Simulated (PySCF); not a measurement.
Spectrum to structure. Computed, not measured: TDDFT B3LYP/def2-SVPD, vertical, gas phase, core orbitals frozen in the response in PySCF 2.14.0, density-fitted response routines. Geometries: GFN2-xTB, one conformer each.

```csv
state,E (eV),f
S1,5.73,0.0010
S2,6.13,0.0028
S3,6.34,0.0024
S4,6.39,0.0025
S5,6.50,0.0025
S6,6.85,0.0047
S7,6.97,0.109
S8,7.14,0.0073
```

Triplets computed (Tamm–Dancoff): 5.27, 5.38, 6.05 eV.

Orbital energies (eV): HOMO-3 -8.86, HOMO-2 -7.45, HOMO-1 -7.35, HOMO -7.13, LUMO -0.12, LUMO+1 0.15, LUMO+2 0.68.

**Question.** Which candidate is it? All have the formula C5H9NO2.
A. `CNC(=O)C1COC1`
B. `O=CNC/C=C\CO`
C. `C=NC[C@@H](C=O)OC`
D. `CO[C@H](CO)CC#N`
E. `CCN(C)C(=O)C=O`

**Answer.** A. Its S1 lies at 5.73 eV; the nearest of the others has S1 at 5.19 eV. S1 is HOMO-1→LUMO+1 (47%), HOMO-1→LUMO (42%). Löwdin shares by element: HOMO oxygen 60% or more, carbon 19% or more, hydrogen 5% or more (atoms not listed hold the other 16%); LUMO hydrogen 25% or more, carbon 21% or more (atoms not listed hold the other 54%). At the same level the other candidates give, for their lowest levels:
- `CCN(C)C(=O)C=O`: 3.27 eV (f 0.001); 4.15 eV (f 0.048); 4.63 eV (f 0.006); 6.59 eV (f 0.013); 6.67 eV (f 0.000); T1 2.71 eV; HOMO -7.18, LUMO -2.43 eV
- `O=CNC/C=C\CO`: 5.19 eV (f 0.015); 5.30 eV (f 0.006); 5.87 eV (f 0.002); 6.22 eV (f 0.087); 6.41 eV (f 0.007); T1 4.18 eV; HOMO -7.03, LUMO -1.02 eV
- `CO[C@H](CO)CC#N`: 6.88 eV (f 0.003); 7.21 eV (f 0.009); 7.41 eV (f 0.007); 7.60 eV (f 0.028); 7.63 eV (f 0.014); T1 6.48 eV; HOMO -7.86, LUMO -0.04 eV
- `C=NC[C@@H](C=O)OC`: 4.19 eV (f 0.001); 4.72 eV (f 0.004); 4.95 eV (f 0.000); 5.44 eV (f 0.009); 5.80 eV (f 0.040); T1 3.62 eV; HOMO -7.10, LUMO -1.43 eV

Shape of the structure used: `[CH3:1][NH:2][C:3](=[O:4])[CH:5]1[CH2:6][O:7][CH2:8]1`: C1–N2–C3–O4 0°, N2–C3–C5–C6 -68°.

Timing: 5 timed runs behind this (TDDFT B3LYP/def2-SVPD; inputs of 17 atoms) took 50 to 65 s of wall time each (median 51 s), on one thread of Arm Neoverse V1 or Arm Neoverse V2. The hosts were shared with other jobs, which can slow a run.
